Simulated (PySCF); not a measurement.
Match the calculated data to a structure.

All candidates are C3H6N2SSi.

| technique | computed result |
| --- | --- |
| 13C NMR | chemical shifts (computed TMS as zero) by class: 163.0 (1 C), 146.9 (1 C), 16.3 (1 C) ppm [GIAO PBE0/pcSseg-1] |
| Dipole | 3.53 D [PBE0/def2-SVPD] |
| Polarisability | 91.8 au [PBE0/def2-SVPD] |
| Rotational structure | rotational constants A, B, C: 2.557, 1.767, 1.065 GHz [GFN2-xTB] |
| UV, strongest line | among the 8 lowest singlet transitions: S3 at 5.74 eV (216 nm, f = 0.106) [TDDFT PBE0/def2-SVPD] |
| NMR, other nuclei | isotropic shieldings of nuclei other than C and H, by class: -208 (1 N), -205 (1 N), 437 (1 Si), -97 (1 S) ppm [GIAO PBE0/pcSseg-1] |
| UV, first state | lowest singlet excitation: 3.93 eV (315 nm, f = 0.001) [TDDFT PBE0/def2-SVPD] |
| Triplet | lowest triplet excitation (Tamm–Dancoff): 3.24 eV [TDA PBE0/def2-SVPD] |
| 1H NMR | chemical shifts (computed TMS as zero) by class: 4.76 (3 H), 3.14 (3 H) ppm [GIAO PBE0/pcSseg-1] |

Electronic properties: PySCF, gas phase, density fitting. Levels stand in brackets. Isolated species at its GFN2-xTB geometry, gas phase. GFN2-xTB frequencies show an imaginary mode (56i cm⁻¹), so this geometry is no minimum at that level. Each NMR value is the plain mean over a class of atoms that symmetry, rotation or inversion makes alike.

Question: Which candidate is it?
A. `Cc1nnc([SiH3])s1`
B. `Cc1nnsc1[SiH3]`
C. `Cc1snnc1[SiH3]`

Answer: B. It is `Cc1nnsc1[SiH3]`. Numbering: `[CH3:1][c:2]1[n:3][n:4][s:5][c:6]1[SiH3:7]`. Its formula, C3H6N2SSi, gives 3 degrees of unsaturation: 1 ring and 2 π bonds in the structure found (Kekulé form). 3 carbons fall into 3 classes; from least to most shielded: substituted aromatic carbon [C2] (163.0 ppm), substituted aromatic carbon [C6] (146.9 ppm), benzylic-type carbon [C1] (16.3 ppm). Hydrogen classes from least to most shielded: 3 H on an SiH3 silicon, Si7 (4.76 ppm), 3 H on a benzylic-type carbon, C1 (3.14 ppm, a mean of values up to 0.9 ppm apart in this geometry). The other shieldings belong to: -208 ppm, pyridine-type nitrogen [N4]; -205 ppm, pyridine-type nitrogen [N3]; 437 ppm, SiH3 silicon [Si7]; -97 ppm, ring sulfur [S5]. S1 is mainly HOMO→LUMO (weight 0.99); the largest Löwdin shares of the orbital it empties are 0.40 on a pyridine-type nitrogen, 0.32 on a pyridine-type nitrogen, 0.14 on the ring sulfur and 0.08 on a substituted aromatic carbon, of the orbital it fills 0.23 on the ring sulfur, 0.23 on a pyridine-type nitrogen, 0.21 on a substituted aromatic carbon and 0.13 on a pyridine-type nitrogen. The optimised geometry has point group Cs and is an asymmetric top.

The others, at the same levels:
- `Cc1nnc([SiH3])s1` fails: its computed 13C shifts are 173.9 (1 C), 166.0 (1 C), 18.2 (1 C) ppm, rotational constant A is 5.039 GHz (against 2.557 GHz) and smallest rotational constant is 0.956 GHz (against 1.065 GHz).
- `Cc1snnc1[SiH3]` fails: its computed 13C shifts are 174.3 (1 C), 150.1 (1 C), 14.5 (1 C) ppm and rotational constant A is 3.228 GHz (against 2.557 GHz).

Cost: 6 timed runs behind this (inputs of 13 atoms) took 25 to 81 s of wall time each (median 56 s), on one thread of Arm Neoverse N1 or Arm Neoverse V1 (where recorded). For example: PBE0/pcSseg-1 NMR shielding (3 runs), 25 to 57 s each; TDDFT PBE0/def2-SVPD, 55 s. This isn't a like-for-like benchmark. Some hosts were shared with other jobs, which can slow a run.
